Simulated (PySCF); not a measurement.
Here is a job for PySCF.
```python
from pyscf import gto, scf, dft

mol = gto.Mole()
mol.atom = '''
    B    -0.55449890   -0.38281068    0.22747095
    H    -1.30882373   -1.25340120    0.48346768
    Br    0.83249775    0.02166093    1.42634587
    O    -0.60238369    0.36307993   -0.85673392
    C    -1.52248401    0.24455183   -1.92043983
    C    -0.81658726   -0.26704111   -3.16878891
    H    -2.33933758   -0.43072894   -1.63609243
    H    -1.93042348    1.24546582   -2.09645773
    H    -0.42105368   -1.26562981   -2.99580215
    H    -1.51860943   -0.30297977   -3.99678491
    H     0.00681856    0.39349079   -3.42854654
'''
mol.basis = 'def2-sv(p)'
mol.verbose = 4
mol.max_memory = 1800
mol.build()

mf = dft.RKS(mol)
mf.xc = 'pbe'
mf = mf.density_fit(auxbasis='def2-universal-jkfit')
mf.kernel()
```

What dipole moment does DF-PBE/def2-SV(P) (PySCF) give?

2.81 D

Give the number of basis functions at the level DF-PBE/def2-SV(P).

100

What HOMO-LUMO gap does DF-PBE/def2-SV(P) give?

5.54 eV

Estimate the nuclear repulsion energy that DF-PBE/def2-SV(P) returns for this input.

291.5635 Eh
